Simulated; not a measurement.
An input meant for BMe2(k2-BH4) (C₂H₁₀B₂) (charge 0, singlet; scaled by 0.96).

```yaml
crystal:
  periodic: [false, false, false]
  atoms:
    - {symbol: B, position_ang: [0.040927, -0.035684, 0.028864]}
    - {symbol: C, position_ang: [-0.224622, -0.465383, 1.461030]}
    - {symbol: H, position_ang: [-0.228648, -1.521996, 1.528684]}
    - {symbol: H, position_ang: [-1.134701, -0.107680, 1.858288]}
    - {symbol: H, position_ang: [0.560727, -0.135948, 2.090186]}
    - {symbol: C, position_ang: [1.301319, -0.465351, -0.701247]}
    - {symbol: H, position_ang: [1.360231, -1.522050, -0.732893]}
    - {symbol: H, position_ang: [2.157537, -0.141437, -0.169224]}
    - {symbol: H, position_ang: [1.373200, -0.103206, -1.690031]}
    - {symbol: B, position_ang: [-1.106585, 0.956254, -0.780854]}
    - {symbol: H, position_ang: [-2.065445, 1.280504, -0.219300]}
    - {symbol: H, position_ang: [-0.898639, 1.281209, -1.872209]}
    - {symbol: H, position_ang: [-1.015558, -0.286095, -0.717110]}
    - {symbol: H, position_ang: [-0.119743, 1.266873, -0.084193]}
basis:
  gaussian: {orbitals: cc-pVDZ}
total_charge: 4
magnetization: {spin_polarized: true, initial_magnetization: 0}
hamiltonian: {xc: {name: CAM-B3LYP}, dispersion: d3bjatm}
accuracy: high
scf: {omitted_lower_state_checks: [starts]}
output: {forces: true}
```

```sh
$ dft run in.yaml --threads 4 --pin off --events-out ev --progress --plain --max-ram 3916MiB
```

Shortened log:

```
Functional definition: CAM-B3LYP
2606 factors; integrals over basis functions are off by at most 3.4e-9 eV
510 factors; integrals over basis functions are off by at most 2.7e-9 eV
mean field evaluation 1: about -3440.8604 eV, gradient 9.0e1 eV
mean field evaluation 2: about -2876.0135 eV, gradient 2.6e2 eV
mean field evaluation 4: about -3496.2005 eV, gradient 2.2e1 eV
mean field evaluation 8: about -3500.1781 eV, gradient 1.3e0 eV
mean field evaluation 16: about -3500.5351 eV, gradient 7.4e-2 eV
mean field evaluation 32: about -3500.5366 eV, gradient 4.2e-4 eV
mean field evaluation 64: about -3502.2792 eV, gradient 8.1e-6 eV
mean field -3502.27923192 eV, -128.7063878430 hartree, gradient 6.5e-8 eV, S^2 1.990615; 0 other end points of the search recorded, 0 dependent functions left out
reference -3502.27924991 eV, -128.7063885042 hartree; 14, 14 occupied and 92, 92 virtual orbitals, 2606 factors
Total energy: -3502.46966984 eV, -128.7133863073 hartree
Atom 0 at     0.040927    -0.035684     0.028864 Å, force    -2.643845     1.917513    -0.959476 eV/Å
Atom 1 at    -0.224622    -0.465383     1.461030 Å, force    -2.753951     2.825590    -3.384878 eV/Å
Atom 2 at    -0.228648    -1.521996     1.528684 Å, force     1.612482    -5.737005     2.384845 eV/Å
Atom 3 at    -1.134701    -0.107680     1.858288 Å, force    -3.078308     1.392454     0.971421 eV/Å
Atom 4 at     0.560727    -0.135948     2.090186 Å, force     4.584953    -0.526576     4.530905 eV/Å
Atom 5 at     1.301319    -0.465351    -0.701247 Å, force     2.314689    -2.556664     2.987681 eV/Å
Atom 6 at     1.360231    -1.522050    -0.732893 Å, force    -0.708855    -3.549119    -0.834469 eV/Å
Atom 7 at     2.157537    -0.141437    -0.169224 Å, force     2.601337     2.182517     1.505640 eV/Å
Atom 8 at     1.373200    -0.103206    -1.690031 Å, force     0.293717     2.011863    -5.343318 eV/Å
Atom 9 at    -1.106585     0.956254    -0.780854 Å, force     1.568720    -1.909485     2.463202 eV/Å
Atom 10 at    -2.065445     1.280504    -0.219300 Å, force    -4.329136     1.861940     1.559975 eV/Å
Atom 11 at    -0.898639     1.281209    -1.872209 Å, force     0.085215     2.296086    -5.752768 eV/Å
Atom 12 at    -1.015558    -0.286095    -0.717110 Å, force    -1.137390    -2.470784    -1.026101 eV/Å
Atom 13 at    -0.119743     1.266873    -0.084193 Å, force     1.590371     2.261669     0.897341 eV/Å
Dipole moment:    -0.408445     0.333399    -0.233600 e Å
Checks for a lower state left out: starts
```

In this input the charge is far from what the species holds (4 typed, 0 meant). The run converged. The result belongs to that input, not to the species as meant.

The unrestricted singlet has broken spin symmetry (⟨S²⟩ up to 1.99).

Time and hardware: the run behind this (14 atoms in its input) took 22 s (wall time) on 4 threads of AMD EPYC 7R43. The host was shared, and the program was a development build.
